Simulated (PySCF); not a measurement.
All runs: PySCF with density fitting, gas phase, non-relativistic, closed shells, each molecule at its own PBE0-D3(BJ)/def2-SVP geometry. Shieldings use GIAOs. All basis functions are spherical. Basis functions per molecule: 90–110 in 6-31G*, 299–328 in pcSseg-2.

HOMO energy (eV):

```json
{"molecule": "N#CCSC[SiH3]", "PBE0/6-31G*": "-6.91", "PBE0/pcSseg-2": "-7.06"}
{"molecule": "CN1[SiH2]CC1=S", "PBE0/6-31G*": "-5.95", "PBE0/pcSseg-2": "-6.12"}
{"molecule": "C=N/C=C\\S[SiH3]", "PBE0/6-31G*": "-6.22", "PBE0/pcSseg-2": "-6.41"}
{"molecule": "FBc1cccs1", "PBE0/6-31G*": "-7.13", "PBE0/pcSseg-2": "-7.42"}
{"molecule": "C=C/C=N\\[SiH2]S", "PBE0/6-31G*": "-7.03", "PBE0/pcSseg-2": "?"}
{"molecule": "CS[Si@H](C)C#N", "PBE0/6-31G*": "-7.23", "PBE0/pcSseg-2": "-7.40"}
{"molecule": "BB(C)SC", "PBE0/6-31G*": "-7.31", "PBE0/pcSseg-2": "-7.44"}
{"molecule": "CS[SiH2][SiH2]N", "PBE0/6-31G*": "-6.67", "PBE0/pcSseg-2": "-6.83"}
```

Question: Predict the missing value of `C=C/C=N\[SiH2]S` from the other molecules.

Answer: The basis change moves the other 7 molecules by -0.18 eV on average (standard deviation 0.05), which puts `C=C/C=N\[SiH2]S` at -7.03 − 0.18 = -7.21 eV. A straight line through the pairs, y = 1.005x − 0.14, gives -7.21 eV. The run gave -7.21 eV: the mean change misses by 0.00, the line by 0.00 eV.

Question: Which of the two rules would one have trusted beforehand?

Answer: Leaving out each listed molecule in turn and predicting it from the rest, the mean change misses by 0.040 eV on average and the line by 0.046; so neither has a clear lead.

Question: How even is the effect, and which conclusions about the order would change?

Answer: Among the 7 molecules with both values given it runs from -0.29 eV for `FBc1cccs1` to -0.13 eV for `BB(C)SC`; `C=C/C=N\[SiH2]S` moves by -0.18 eV, inside this range. The change is of one sign for all of them. Of the 21 pairs among the 7, 1 changes order, the widest-spaced at PBE0/6-31G* being `CS[Si@H](C)C#N` and `FBc1cccs1`, 0.10 eV apart there.

Neither level serves as a reference here, and other classes of molecule may behave otherwise.

Wall time of the runs with 11 to 14 atoms in the input: PBE0/6-31G* NMR shielding (8 runs), 7.5 to 16 s each; PBE0/pcSseg-2 NMR shielding (8 runs), 41 to 85 s each. They ran on one thread of various Arm Neoverse and Intel Xeon processors. This isn't a like-for-like benchmark. The hosts were shared with other jobs.
